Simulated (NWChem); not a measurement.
```tsv
	SMILES	formula	geometry optimised at
A	O[Si][SiH3]	Si2H4O, singlet	PBE-D3(BJ)/def2-SVP
B	C=C(F)[SiH2]F	C2H4F2Si	PBE-D3(BJ)/def2-SVP
C	OB(O)O[SiH3]	BSiH5O3	PBE0/def2-SVP
D	[NH]=[W]([OH])([F])=[S]	WNH2SOF	PBE0/def2-SVP
```

Task: Rank by dipole moment, lowest first, as NWChem gives it at B3PW91/def2-SVP; def2 core potentials past Kr. Flexible species stand in one conformer each, which need not be the lowest.

Result: B (0.15 D), A (0.91 D), C (3.16 D), D (3.70 D)
